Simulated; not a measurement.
Reactions of C₂H₅AlClF, SMILES `C[CH2][Al]([F])[Cl]`.

Isolated molecules relaxed with PBE0-D4/def2-TZVP; ΔE leaves out vibrations. CBS: MP2 limit from def2 TZ/QZ plus the TZ coupled-cluster correction, frozen cores. This one scheme is used for every species. Double bonds are as drawn, so ΔE can hold a change between cis and trans. Functionals use def2-TZVPP. For Br outer-core shells are correlated without core-valence functions, which leaves a few kJ/mol of doubt a bond. Scalar relativity is left out up to krypton. Each species was taken in one conformer, which may not be the lowest.

| reaction | MP2/CBS(def2) (kJ/mol) | HF/CBS(def2) (kJ/mol) | r2SCAN-D4 (kJ/mol) | CCSD(T)/CBS(def2) (kJ/mol) |
| --- | --- | --- | --- | --- |
| `C[CH2][Al]([F])[Cl]` + SiH₄ → `C[CH2][Al]([F])[SiH3]` + HCl | 176 | 186 | 165 | 165 |
| `C[CH2][Al]([F])[Cl]` + HBr → `C[CH2][Al]([Cl])[Br]` + H–F | 12 | 28 | 23 | 17 |
| `C[CH2][Al]([F])[Cl]` + `B/C=C/CO` → `C[CH2][Al]([OH])[Cl]` + `B/C=C/CF` | 45 | 40 | 36 | 43 |
| `C[CH2][Al]([F])[Cl]` + HCl → `[F][Al]([Cl])[Cl]` + `CC` | -162 | -179 | -161 | -158 |
| `C[CH2][Al]([F])[Cl]` + H–F → `[F][Al]([F])[Cl]` + `CC` | -178 | -205 | -182 | -177 |
| `C[CH2][Al]([F])[Cl]` + CH₄ → `C[CH2][Al]([CH3])[F]` + HCl | 177 | 188 | 176 | 173 |
| `C[CH2][Al]([F])[Cl]` + `Cl[Si]Br` → `C[CH2][Al]([Cl])[Br]` + `F[Si]Cl` | -23 | -33 | -20 | -24 |
| `C[CH2][Al]([F])[Cl]` + H–F → `C[CH2][Al]([F])[F]` + HCl | -16 | -26 | -21 | -19 |
| `C[CH2][Al]([F])[Cl]` + HCl → `C[CH2][Al]([Cl])[Cl]` + H–F | 15 | 27 | 22 | 19 |
| `C[CH2][Al]([F])[Cl]` + H₂O → `C[CH2][Al]([OH])[F]` + HCl | 30 | 28 | 26 | 28 |

Largest T1 diagnostic: 0.014, for `F[Si]Cl`.

Wall-clock times of runs on species here (2 to 13 atoms): PBE0-D4/def2-TZVPP single point (21 runs), 0.15 to 8 s each; r2SCAN-D4/def2-TZVPP single point (21 runs), 0.45 to 11 s each; PBE0-D4/def2-TZVP relaxation (21 runs), 0.65 to 87 s each; PBE0-D4/def2-TZVP vibrational analysis (19 runs), 0.8 s to 5.9 min each. They ran on 2 to 4 threads of various AMD EPYC, Arm Neoverse and Intel Xeon processors (where recorded). Some hosts were shared, so the times are rough. The program was a development build.
